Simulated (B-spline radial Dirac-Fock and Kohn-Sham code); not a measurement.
# Th³⁺: non-radiative channels of the 4f5/2 vacancy

System: the Th³⁺ ion, configuration [Rn] 5f1, inside a Watson sphere of charge -3 and radius 1.6 Å (a model of the Madelung potential; inside it an electron's potential energy is raised by 27.0 eV).

These are calculated numbers from a radial B-spline solver; the model is one-electron (LDA, Dirac) transition rates at Dirac-Fock energies. Kinetic energies are configuration averages from the vacuum level; the two-hole energies are estimated from single-hole states.

| transition | kinetic energy (eV) | width (meV) | share (%) |
| --- | --- | --- | --- |
| N6-O2O4 | 8.19 | 8.97 | 5.3 |
| N6-O2O5 | 13.00 | 8.11 | 4.8 |
| N6-O1P3 | 26.19 | 2.06 | 1.2 |
| N6-O1O6 | 36.19 | 4.22 | 2.5 |
| N6-O3O4 | 52.79 | 24.9 | 14.6 |
| N6-O2P1 | 59.14 | 5.91 | 3.5 |
| N6-O3O5 | 60.95 | 19.5 | 11.4 |
| N6-O2P2 | 80.09 | 3.25 | 1.9 |
| N6-O2P3 | 88.56 | 5.99 | 3.5 |
| N6-O2O6 | 98.88 | 4.22 | 2.5 |
| N6-O3P1 | 105.3 | 2.92 | 1.7 |
| N6-O3P2 | 125.9 | 2.21 | 1.3 |
| N6-O3P3 | 134.8 | 1.59 | 0.9 |
| N6-O3O6 | 144.9 | 6.84 | 4.0 |
| N6-O4O4 | 148.0 | 10.3 | 6.0 |
| N6-O4O5 | 154.7 | 16.7 | 9.8 |
| N6-O5O5 | 161.8 | 2.93 | 1.7 |
| N6-O4P2 | 220.6 | 4.95 | 2.9 |
| N6-O5P2 | 227.2 | 3.86 | 2.3 |
| N6-O4P3 | 229.1 | 3.59 | 2.1 |
| N6-O5P3 | 236.0 | 1.91 | 1.1 |
| N6-O4O7 | 240.1 | 1.57 | 0.9 |
| N6-O4O6 | 240.3 | 6.56 | 3.9 |
| N6-O5O6 | 246.6 | 8.96 | 5.3 |

Channels within a few eV of threshold rest on estimated energies and may be closed in reality. The listed channels hold 95 % of the non-radiative rate. Summed by principal shells, of 0.170 eV in all: NOO 73.8 %, NOP 25.7 %, NPP 0.5 %.
